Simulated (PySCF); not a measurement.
## ²⁹Si chemical shifts

In vacuum, no relativistic terms, averaged over atoms made equivalent by symmetry, fast rotation or ring inversion, one computed conformer. GIAO PBE0/pcSseg-1 shieldings; coordinates at the GFN2-xTB level; PySCF 2.14.

Shieldings were converted by a linear fit to measured shifts: ²⁹Si (scatter 8.9 ppm rms, 25.8 ppm with the 6 outliers that the fit left out vs TMS, solution or neat liquid). A few per cent of atoms miss by over 2 rms, more outside the fitted compound classes.

**Question.** Give the ²⁹Si shifts of `CCO[Si@@H](O)C#C[SiH3]`, `CC[Si@@H](S[SiH3])N(C)C`, `CC#C[C@@H](Cl)[SiH2][Si@H](Cl)OC`, `C=C[Si@@H](O)C(=C)O[SiH3]`, `C=C[SiH2][C@@](C)(Cl)CC`.

**Answer.** 
| compound | environment | δ (ppm) |
| --- | --- | --- |
| [CH3:1][CH2:2][O:3][Si@@H:4]([OH:5])[C:6]#[C:7][SiH3:8] | Si4: silicon bonded to C, 2 O, H | -53.6 |
| [CH3:1][CH2:2][O:3][Si@@H:4]([OH:5])[C:6]#[C:7][SiH3:8] | Si8: silicon bonded to C, 3 H | -89.0 |
| [CH3:1][CH2:2][Si@@H:3]([S:4][SiH3:5])[N:6]([CH3:7])[CH3:8] | Si3: silicon bonded to C, N, S, H | -7.7 |
| [CH3:1][CH2:2][Si@@H:3]([S:4][SiH3:5])[N:6]([CH3:7])[CH3:8] | Si5: silicon bonded to S, 3 H | -60.1 |
| [CH3:1][C:2]#[C:3][C@@H:4]([Cl:5])[SiH2:6][Si@H:7]([Cl:8])[O:9][CH3:10] | Si7: silicon bonded to Cl, O, Si, H | -10.1 |
| [CH3:1][C:2]#[C:3][C@@H:4]([Cl:5])[SiH2:6][Si@H:7]([Cl:8])[O:9][CH3:10] | Si6: silicon bonded to C, Si, 2 H | -61.1 |
| [CH2:1]=[CH:2][Si@@H:3]([OH:4])[C:5](=[CH2:6])[O:7][SiH3:8] | Si3: silicon bonded to 2 C, O, H | -33.6 |
| [CH2:1]=[CH:2][Si@@H:3]([OH:4])[C:5](=[CH2:6])[O:7][SiH3:8] | Si8: silicon bonded to O, 3 H | -43.3 |
| C=C[SiH2][C@@](C)(Cl)CC | silicon bonded to 2 C, 2 H | -27.7 |

**Question.** Order these by ²⁹Si shift, lowest first.
A. CCCC/C=C/[SiH2]Cl
B. F[Si](F)(F)F
C. C[C@@H]1C[SiH2][C@H]1CCCl

**Answer.** B (-95.1 ppm, silicon bonded to 4 F), C (-41.9 ppm, silicon bonded to 2 C, 2 H, in a 4-membered ring), A (-25.2 ppm, silicon bonded to C, Cl, 2 H).

Run times: 8 timed runs behind this (PBE0/pcSseg-1 NMR shielding; inputs of 5 to 23 atoms) took 3.1 to 93 s of wall time each (median 64 s), on one thread of various Arm Neoverse and Intel Xeon processors (where recorded). Some hosts were shared with other jobs.
